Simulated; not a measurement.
Isoelectronic series with 28 electrons, all held in the configuration [Ar] 3d10, which need not be the ground one along the series. Method: scalar-relativistic Kohn-Sham, r2SCAN, spin-polarised, spherical densities, finite nucleus; meta-GGA in the generalised Kohn-Sham scheme; Fermi nuclear charge, rms radius of each element as measured or else 0.836 A^(1/3) + 0.57 fm; computed with a radial shooting solver on a logarithmic mesh with Libxc functionals. Total energies (hartree) and mean radii <r> (bohr) (* marks an orbital that is empty in some or all of the ions):

ion    E (hartree)     4p*     4s*      3d      3p      3s
Pr31+   -8720.7316  0.5531  0.5414  0.2396  0.2640  0.2671
Gd36+  -10506.0245  0.4896  0.4798  0.2141  0.2370  0.2396
Tm41+  -12481.6795  0.4389  0.4299  0.1936  0.2148  0.2165
W46+   -14656.5816  0.3975  0.3886  0.1765  0.1961  0.1969
Au51+  -17041.4576  0.3628  0.3536  0.1622  0.1801  0.1800
Po56+  -19648.8796  0.3334  0.3236  0.1499  0.1664  0.1652
Ac61+  -22494.1954  0.3080  0.2974  0.1393  0.1544  0.1521
Pu66+  -25595.2957  0.2860  0.2742  0.1301  0.1438  0.1403
Es71+  -28977.0680  0.2665  0.2535  0.1219  0.1343  0.1296
Rf76+  -32665.5863  0.2493  0.2348  0.1147  0.1259  0.1198

Cost: 10 timed runs behind this took 0.12 to 0.14 s of wall time each (median 0.14 s), on one thread (processor not recorded).
